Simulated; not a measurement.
C$_{2}$H$_{6}$FGeN (`C=N[CH](F)[GeH3]`), relaxed with RKS PBE0-D4/def2-TZVP in the Gaussian-basis code of the program from a PBE-D4/def2-SVP geometry. The force threshold is 0.005 eV/Å; the program also tests the step.

The species carries charge 0 and has multiplicity 1.

Start:

```xyz
11

C     0.081   -1.268    1.507
N     0.844   -0.440    0.904
C     0.713   -0.217   -0.491
F     1.923    0.227   -1.017
Ge   -0.618    1.258   -0.802
H     0.180   -1.395    2.603
H    -0.706   -1.881    1.001
H     0.415   -1.128   -1.069
H    -0.154    2.512   -0.027
H    -0.676    1.554   -2.322
H    -2.002    0.779   -0.287
```

Question: How much energy does the relaxation release, and in how many steps? (Best estimate.)

Answer: Computed: 4.68 kJ/mol, in 14 steps, 2 of them rejected.

Question: Which bonds change most? (Best estimate.)

Answer: The calculation gave: C1–H7 from 1.119 to 1.098 Å; C3–H8 from 1.119 to 1.100 Å; C1–H6 from 1.107 to 1.088 Å; C1–N2 from 1.278 to 1.261 Å.

Question: Give the relaxed structure. (An estimate is asked.)

Answer: Computed: 
```xyz
11

C     0.092   -1.259    1.492
N     0.837   -0.423    0.914
C     0.691   -0.212   -0.479
F     1.908    0.174   -1.005
Ge   -0.615    1.264   -0.803
H     0.180   -1.389    2.568
H    -0.654   -1.873    0.970
H     0.386   -1.118   -1.023
H    -0.168    2.503   -0.021
H    -0.671    1.555   -2.309
H    -1.986    0.778   -0.304
```

Wall-clock time of a run on this molecule (11 atoms): PBE0-D4/def2-TZVP relaxation, 31 s. It ran on 4 threads of Intel Xeon 6975P-C. The host was shared, and the program was a development build.
